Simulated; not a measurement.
Pm II, 60 electrons, occupied as [Xe] 4f5 6s1.

Calculated with a radial shooting solver on a logarithmic mesh with Libxc functionals: Dirac Kohn-Sham, BLYP, spin-unpolarised, spherical densities, finite nucleus; open shells are shared between the two j in proportion to 2j + 1; Fermi nuclear charge, rms radius 4.962 fm.

Energy parts (hartree):
| part | energy |
|---|---|
| total | -10027.1044 |
| kinetic | 10841.7807 |
| electron-nucleus | -24518.7754 |
| Hartree | 3880.2073 |
| exchange-correlation | -230.3170 |

Orbitals (lengths in bohr, moments of r in powers of bohr; r(max) is where P^2 peaks):
orbital     occ.  eigenvalue (hartree)   r(max)      <r>      <r^2>
1s1/2          2             -1653.206  0.01479  0.02318  0.0007317
2s1/2          2             -268.8549  0.08396  0.09845    0.01150
2p1/2          2             -254.6429  0.06369  0.08244   0.008388
2p3/2          4             -234.0468  0.06923  0.08896   0.009635
3s1/2          2             -58.78543   0.2388   0.2602    0.07748
3p1/2          2             -52.68740   0.2258   0.2498    0.07256
3p3/2          4             -48.54672   0.2376   0.2624    0.07984
3d3/2          4             -37.93787   0.1898   0.2339    0.06448
3d5/2          6             -37.04036   0.1931   0.2378    0.06653
4s1/2          2             -11.85278   0.5523   0.5929     0.3969
4p1/2          2              -9.53289   0.5588   0.6081     0.4209
4p3/2          4              -8.62797   0.5841   0.6367     0.4613
4d3/2          4              -4.81143   0.5978   0.6826     0.5411
4d5/2          6              -4.65066   0.6061   0.6928     0.5574
4f5/2    2.14286              -0.30247   0.6338    1.045      1.513
4f7/2    2.85714              -0.28516   0.6390    1.064      1.582
5s1/2          2              -1.75180    1.289    1.440      2.335
5p1/2          2              -1.13190    1.412    1.628      3.013
5p3/2          4              -1.01105    1.488    1.722      3.375
5d3/2          0              -0.26900    2.131    2.835      9.592
5d5/2          0              -0.26111    2.180    2.900      10.04
6s1/2          1              -0.30635    3.467    3.945      17.48
6p1/2          0              -0.20122    4.262    4.875      26.77
6p3/2          0              -0.18969    4.482    5.102      29.29

The highest occupied level is 4f7/2 at -7.760 eV. Summed over all electrons, <r^2> = 59.79 bohr^2, which gives a Langevin (diamagnetic) susceptibility term of -47.4 x 10^-6 cm^3/mol.

Run time: the run behind this took 0.21 s on one thread (processor not recorded).
